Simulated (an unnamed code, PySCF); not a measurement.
Reaction 2 R1 → P1, each structure at its B3LYP-D3(BJ)/def2-SVP stationary point, reached from a drawn start (curvature not checked).
R1: AlCl3 (SMILES [Cl][Al]([Cl])[Cl]), charge 0, multiplicity 1.
P1: Al2Cl6 (SMILES [Cl][Al-]1([Cl])[Cl+][Al-]([Cl])([Cl])[Cl+]1), charge 0, multiplicity 1.

P less R. No zero-point or thermal terms.

Run with the unnamed code with Gaussian orbitals; PySCF for the D3/D4 terms. All values are computed, each at the level named.

Task: One of these levels gives -136.2 kJ/mol for the reaction energy. Which one is it?
A) HF/cc-pV(Q+d)Z
B) HF/cc-pV(D+d)Z
C) r2SCAN-D3(BJ)/def2-TZVPP

Result: C, r2SCAN-D3(BJ)/def2-TZVPP. The others give -75.2 (HF/cc-pV(D+d)Z), -83.2 (HF/cc-pV(Q+d)Z)
